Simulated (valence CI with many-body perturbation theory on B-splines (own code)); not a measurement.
# Mt68+: calculated level list

Method: configuration interaction combined with many-body perturbation theory (CI+MBPT): five valence electrons over a frozen Dirac-Fock core [Kr], a basis of 7 s, 7 p, 8 d, 6 f, 4 g, 1 h functions for each j, with the one-electron correlation potential Σ1 (screened to all orders), the two-electron term Σ2, the three-electron term Σ3, Breit, model QED; selected single and double excitations, second order for the rest (own B-spline code, finite nucleus).

No measured spectrum was set against this ion. As an estimate, large intervals hold to a few tenths of a per cent, small ones and those within an open d or f shell to about a per cent. The list stops below the first excitations out of the core. Only levels of the ground parity were solved; by the run's estimate the other parity begins above the list, which can be wrong where configurations are misplaced.

Levels 1 to 10 of 10, with energies above the lowest level, (4d3/2^4 4d5/2) J=5/2. "Leading %" is the weight of the configuration and term that name the level; weights of strongly mixed levels are sums over their largest components and can fall short. In the jj column 3d3/2^4 stands for four electrons in 3d with j = 3/2. Lifetimes count E1, E2, E3, M1 and M2 decay at the calculated energies, and are blank where another channel may lead or the interval is too uncertain; long ones can be off by a factor of two.

```
No.  Configuration  Term     J  E (eV)  Leading %  Lifetime               Leading jj
  1            4d⁵    ²D   5/2    0.00         29               4d3/2^4 4d5/2 (99 %)
  2            4d⁵    ⁶S   5/2  127.65         28   32.8 ns   4d3/2^3 4d5/2^2 (99 %)
  3            4d⁵    ⁴G   7/2  135.04         28   76.7 ns  4d3/2^3 4d5/2^2 (100 %)
  4            4d⁵    ⁴D   3/2  136.40         36   38.3 ns  4d3/2^3 4d5/2^2 (100 %)
  5            4d⁵    ²H  11/2  136.42         48            4d3/2^3 4d5/2^2 (100 %)
  6            4d⁵    ²G   9/2  140.08         38   37.2 μs  4d3/2^3 4d5/2^2 (100 %)
  7            4d⁵    ²D   5/2  142.86         43   3.02 μs   4d3/2^3 4d5/2^2 (99 %)
  8            4d⁵    ²F   7/2  145.39         40   1.92 μs  4d3/2^3 4d5/2^2 (100 %)
  9            4d⁵    ²S   1/2  146.46         38   11.7 μs   4d3/2^3 4d5/2^2 (99 %)
 10            4d⁵    ²D   3/2  158.62         68    739 ns   4d3/2^3 4d5/2^2 (99 %)
```

The ionisation energy to 4d⁴ ³P0 of the next ion comes out as 4925.7 eV (NIST: 4920 ± 50 eV (theoretical)). All 10 levels together are meant to be complete up to 243.48 eV.

Timing: the calculation behind this took 3.1 min of wall time on one thread of Intel Xeon Platinum 8259CL (Skylake/Cascade Lake). The host was shared, so the time is rough.
